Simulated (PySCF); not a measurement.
Al2Br4Cl2, charge +1, quartet, geometry from GFN2-xTB of the parent state (such geometries of metal compounds can be far from the true shape) (a state made from the parent by changing its charge; the spin is typed, not shown lowest); DF-PBE0/3-21G in PySCF.

Input for PySCF:
```python
from pyscf import gto, scf, dft

mol = gto.M(
    atom='''
Al    1.575955    0.005173    0.008048
Al   -1.575955   -0.005173   -0.008048
Cl   -0.005018    1.560101   -0.020192
Br    2.609330   -0.000764    2.001339
Br    2.629573    0.017962   -1.974586
Cl    0.005018   -1.560101    0.020192
Br   -2.629798    0.052145    1.973678
Br   -2.609105   -0.069343   -2.000432
''',
    basis='3-21g',
    charge=1,
    spin=3,
    verbose=4,
)

mf = dft.UKS(mol)
mf.xc = 'pbe0'
mf = mf.density_fit(auxbasis='def2-universal-jkfit')
mf.kernel()
```

Output, abridged:

```
PySCF version 2.14.0

[INPUT] verbose = 4
[INPUT] num. atoms = 8
[INPUT] num. electrons = 199
[INPUT] charge = 1
[INPUT] spin (= nelec alpha-beta = 2S) = 3
[INPUT] symmetry False subgroup None
[INPUT] Mole.unit = angstrom
[INPUT] Symbol           X                Y                Z      unit          X                Y                Z       unit  Magmom
[INPUT]  1 Al     1.575955000000   0.005173000000   0.008048000000 AA    2.978123334639   0.009775553242   0.015208515850 Bohr   0.0
[INPUT]  2 Al    -1.575955000000  -0.005173000000  -0.008048000000 AA   -2.978123334639  -0.009775553242  -0.015208515850 Bohr   0.0
[INPUT]  3 Cl    -0.005018000000   1.560101000000  -0.020192000000 AA   -0.009482645693   2.948163616660  -0.038157349907 Bohr   0.0
[INPUT]  4 Br     2.609330000000  -0.000764000000   2.001339000000 AA    4.930919068611  -0.001443750759   3.781982592411 Bohr   0.0
[INPUT]  5 Br     2.629573000000   0.017962000000  -1.974586000000 AA    4.969172794551   0.033943260649  -3.731426749400 Bohr   0.0
[INPUT]  6 Cl     0.005018000000  -1.560101000000   0.020192000000 AA    0.009482645693  -2.948163616660   0.038157349907 Bohr   0.0
[INPUT]  7 Br    -2.629798000000   0.052145000000   1.973678000000 AA   -4.969597982929   0.098539768765   3.729710878079 Bohr   0.0
[INPUT]  8 Br    -2.609105000000  -0.069343000000  -2.000432000000 AA   -4.930493880233  -0.131039278656  -3.780268610816 Bohr   0.0

nuclear repulsion = 2387.43134337834
number of shells = 68
number of NR pGTOs = 324
number of NR cGTOs = 140
basis = 3-21g
ecp = {}

******** <class 'pyscf.df.df_jk.DFUKS'> ********
method = DFUKS
initial guess = minao
damping factor = 0
level_shift factor = 0
DIIS = <class 'pyscf.scf.diis.CDIIS'>
diis_start_cycle = 1
diis_space = 8
diis_damp = 0
SCF conv_tol = 1e-09
SCF conv_tol_grad = None
SCF max_cycles = 50
direct_scf = False
number electrons alpha = 101  beta = 98
XC library pyscf.dft.libxc version 7.1.2
    S. Lehtola, C. Steigemann, M. J. T. Oliveira, and M. A. L. Marques,  SoftwareX 7, 1–5 (2018)
XC functionals = pbe0
    C. Adamo and V. Barone,  J. Chem. Phys. 110, 6158 (1999)
    M. Ernzerhof and G. E. Scuseria,  J. Chem. Phys. 110, 5029 (1999)
radial grids:
    Treutler-Ahlrichs [JCP 102, 346 (1995); DOI:10.1063/1.469408] (M4) radial grids

becke partition: Becke, JCP 88, 2547 (1988); DOI:10.1063/1.454033
pruning grids: <function nwchem_prune>
grids dens level: 3
symmetrized grids: False
atomic radii adjust function: <function treutler_atomic_radii_adjust>
small_rho_cutoff = 0
Set gradient conv threshold to 3.16228e-05
tot grids = 157816
******** <class 'pyscf.df.df.DF'> ********
auxbasis = def2-universal-jkfit
init E= -11633.4085939945

cycle= 1 E= -11643.2379485777  delta_E= -9.83  |g|= 0.282  |ddm|= 3.59

cycle= 2 E= -11643.243812588  delta_E= -0.00586  |g|= 0.283  |ddm|= 1.49

cycle= 3 E= -11643.3110542492  delta_E= -0.0672  |g|= 0.0381  |ddm|= 0.73

cycle= 4 E= -11643.3121569224  delta_E= -0.0011  |g|= 0.015  |ddm|= 0.103

cycle= 5 E= -11643.3124063826  delta_E= -0.000249  |g|= 0.00717  |ddm|= 0.0608

cycle= 6 E= -11643.3119705463  delta_E= 0.000436  |g|= 0.0217  |ddm|= 0.0748

cycle= 7 E= -11643.3126937875  delta_E= -0.000723  |g|= 0.00296  |ddm|= 0.0677

cycle= 8 E= -11643.3127557746  delta_E= -6.2e-05  |g|= 0.00303  |ddm|= 0.0139

cycle= 9 E= -11643.3124708387  delta_E= 0.000285  |g|= 0.00489  |ddm|= 0.0655

cycle= 10 E= -11643.3120729669  delta_E= 0.000398  |g|= 0.00138  |ddm|= 0.205

cycle= 11 E= -11643.3120638647  delta_E= 9.1e-06  |g|= 0.00357  |ddm|= 0.013

cycle= 12 E= -11643.3120774086  delta_E= -1.35e-05  |g|= 0.000678  |ddm|= 0.0161

cycle= 13 E= -11643.3120899179  delta_E= -1.25e-05  |g|= 0.00084  |ddm|= 0.0153

cycle= 14 E= -11643.31208289  delta_E= 7.03e-06  |g|= 0.000562  |ddm|= 0.00743

cycle= 15 E= -11643.3120732056  delta_E= 9.68e-06  |g|= 0.0021  |ddm|= 0.0112

cycle= 16 E= -11643.3120760017  delta_E= -2.8e-06  |g|= 0.000155  |ddm|= 0.0101

cycle= 17 E= -11643.3120759622  delta_E= 3.95e-08  |g|= 7.02e-05  |ddm|= 0.00254

cycle= 18 E= -11643.3120759865  delta_E= -2.43e-08  |g|= 5.67e-05  |ddm|= 0.000647

cycle= 19 E= -11643.3120760426  delta_E= -5.61e-08  |g|= 6.73e-05  |ddm|= 0.000807

cycle= 20 E= -11643.3120759928  delta_E= 4.98e-08  |g|= 5.8e-05  |ddm|= 0.000834

cycle= 21 E= -11643.3120759877  delta_E= 5.12e-09  |g|= 7.04e-05  |ddm|= 0.000694

cycle= 22 E= -11643.3120760046  delta_E= -1.69e-08  |g|= 3.75e-05  |ddm|= 0.000463

cycle= 23 E= -11643.3120760248  delta_E= -2.02e-08  |g|= 3.91e-05  |ddm|= 0.000552

cycle= 24 E= -11643.3120760022  delta_E= 2.26e-08  |g|= 8.62e-05  |ddm|= 0.000565

cycle= 25 E= -11643.3120760066  delta_E= -4.41e-09  |g|= 4.3e-05  |ddm|= 0.000482

cycle= 26 E= -11643.3120759991  delta_E= 7.53e-09  |g|= 4.39e-05  |ddm|= 0.000266

cycle= 27 E= -11643.3120760244  delta_E= -2.54e-08  |g|= 7.47e-05  |ddm|= 0.000586

cycle= 28 E= -11643.3120760446  delta_E= -2.01e-08  |g|= 6.4e-05  |ddm|= 0.000748

cycle= 29 E= -11643.3120760355  delta_E= 9.04e-09  |g|= 6.73e-05  |ddm|= 0.000676

cycle= 30 E= -11643.3120760453  delta_E= -9.79e-09  |g|= 6.89e-05  |ddm|= 0.000488

cycle= 31 E= -11643.3120760771  delta_E= -3.18e-08  |g|= 5.72e-05  |ddm|= 0.000455

cycle= 32 E= -11643.3120759932  delta_E= 8.4e-08  |g|= 7.54e-05  |ddm|= 0.0028

cycle= 33 E= -11643.3120760075  delta_E= -1.43e-08  |g|= 6.09e-05  |ddm|= 0.00032

cycle= 34 E= -11643.3120760069  delta_E= 5.82e-10  |g|= 6.04e-05  |ddm|= 0.000172

cycle= 35 E= -11643.3120761159  delta_E= -1.09e-07  |g|= 0.000112  |ddm|= 0.00169

cycle= 36 E= -11643.3120761317  delta_E= -1.58e-08  |g|= 0.00011  |ddm|= 0.000214

cycle= 37 E= -11643.3120761257  delta_E= 6.06e-09  |g|= 0.000112  |ddm|= 0.000483

cycle= 38 E= -11643.3120761508  delta_E= -2.51e-08  |g|= 9.95e-05  |ddm|= 0.000726

cycle= 39 E= -11643.31207608  delta_E= 7.08e-08  |g|= 0.000105  |ddm|= 0.00103

cycle= 40 E= -11643.3120761241  delta_E= -4.41e-08  |g|= 0.000117  |ddm|= 0.00129

cycle= 41 E= -11643.3120762354  delta_E= -1.11e-07  |g|= 0.000136  |ddm|= 0.00297

cycle= 42 E= -11643.3120760179  delta_E= 2.17e-07  |g|= 0.000141  |ddm|= 0.00183

cycle= 43 E= -11643.3120759333  delta_E= 8.46e-08  |g|= 5.27e-05  |ddm|= 0.00174

cycle= 44 E= -11643.3120760163  delta_E= -8.3e-08  |g|= 8.81e-05  |ddm|= 0.00227

cycle= 45 E= -11643.3120759955  delta_E= 2.08e-08  |g|= 5.39e-05  |ddm|= 0.000487

cycle= 46 E= -11643.3120759977  delta_E= -2.22e-09  |g|= 5.35e-05  |ddm|= 0.000626

cycle= 47 E= -11643.3120759945  delta_E= 3.22e-09  |g|= 5.36e-05  |ddm|= 0.000396

cycle= 48 E= -11643.3120759968  delta_E= -2.31e-09  |g|= 4.65e-05  |ddm|= 0.000389

cycle= 49 E= -11643.3120759986  delta_E= -1.79e-09  |g|= 4.68e-05  |ddm|= 7.19e-05

cycle= 50 E= -11643.3120760133  delta_E= -1.47e-08  |g|= 5.81e-05  |ddm|= 0.000704
SCF not converged.
SCF energy = -11643.3120760133 after 50 cycles  <S^2> = 3.7550699  2S+1 = 4.0025342
```

The run did not converge; its last values are not results.
